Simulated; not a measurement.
Es72+, 27 electrons, occupied as [Ar] 3d9.

Method: non-relativistic Kohn-Sham, LDA (Slater exchange, Perdew-Wang correlation), spin-unpolarised, spherical densities, point nucleus; relativity is left out, which matters for an element this heavy; computed with a radial shooting solver on a logarithmic mesh with Libxc functionals.

Energy parts (eV):
part                       energy
total                  -694111.68
kinetic                 694031.45
electron-nucleus      -1474176.96
Hartree                  93762.13
exchange-correlation     -7728.30

Orbitals (lengths in bohr, moments of r in powers of bohr; <r^-3> diverges for s and p1/2; r(max) is where P^2 peaks):
orbital  occ.  eigenvalue (eV)  <r^-3>   r(max)  <1/r>
1s          2        -121930.7       -  0.01014  98.41
2s          2        -25469.19       -  0.05467  23.50
2p          6        -24885.71   35610  0.04224  23.53
3s          2        -9836.377       -   0.1448  9.616
3p          6        -9565.919    8764   0.1352  9.579
3d          9        -9079.612    1609   0.1045  9.501

The highest occupied level is 3d at -9079.6 eV. The electron density at the nucleus is 6.972e+05 e/bohr^3. Summed over all electrons, <r^2> = 0.3881 bohr^2, which gives a Langevin (diamagnetic) susceptibility term of -0.307 x 10^-6 cm^3/mol. The density falls to 0.001 e/bohr^3 at r = 0.48 bohr. For comparison, the ionisation energy in NIST's Atomic Spectra Database is 9140 eV (theoretical). In exact Kohn-Sham theory the highest level is minus the ionisation energy, but local and semilocal functionals leave it too shallow, through self-interaction and a potential that decays too fast; potentials with the right tail come closer. Virial ratio -V/T = 2.00012.

Beside tabulated values, note that spin-unpolarised runs miss the spin-polarisation part of the exchange energy of open shells.

Cost: the run behind this took 0.05 s of wall time on one thread (processor not recorded).
